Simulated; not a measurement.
H7Si3, charge +1, singlet, at a GFN2-xTB geometry (a state made from the parent by changing its charge); B3LYP/def2-SV(P).

Input for the program:
Input:
```yaml
crystal:
  periodic: [false, false, false]
  atoms:
    - {symbol: Si, position_ang: [1.99021143, 0.48810223, -0.27569413]}
    - {symbol: Si, position_ang: [0.02973324, -0.83196335, -0.18771791]}
    - {symbol: Si, position_ang: [-1.95702212, 0.31208490, 0.45284327]}
    - {symbol: H, position_ang: [3.42755488, 0.24164392, -0.08415758]}
    - {symbol: H, position_ang: [2.00307832, 1.91755025, -0.60949375]}
    - {symbol: H, position_ang: [0.09035199, -1.37894484, -1.55796462]}
    - {symbol: H, position_ang: [0.50634798, -1.92392707, 0.68489403]}
    - {symbol: H, position_ang: [-3.04730110, -0.65603819, 0.44410341]}
    - {symbol: H, position_ang: [-2.15722693, 1.38834973, -0.51630882]}
    - {symbol: H, position_ang: [-1.70372071, 0.85623309, 1.78689012]}
basis:
  gaussian:
    orbitals: def2-SV_P_.json
hamiltonian:
  xc: b3lyp
total_charge: 1
```
The basis file holds def2-SV(P) in the JSON format of the Basis Set Exchange.

What the program printed (banner, timings and long lists left out):

```
Functional definition: B3LYP
722 factors; integrals over basis functions are off by at most 8.7e-4 eV
mean field evaluation 1: about -23730.3090 eV, gradient 1.6e1 eV
mean field evaluation 2: about -23730.7136 eV, gradient 1.4e1 eV
mean field evaluation 4: about -23731.5877 eV, gradient 3.2e-1 eV
mean field evaluation 8: about -23731.6160 eV, gradient 3.2e-2 eV
mean field evaluation 16: about -23731.6160 eV, gradient 1.8e-5 eV
mean field -23731.61597977 eV, -872.1208013896 hartree, gradient 1.8e-5 eV, S^2 0.000000; 0 other end points of the search recorded, 0 dependent functions left out
reference -23731.61625428 eV, -872.1208114777 hartree; 24, 24 occupied and 44, 44 virtual orbitals, 722 factors
Total energy: -23731.61625428 eV, -872.1208114777 hartree
```
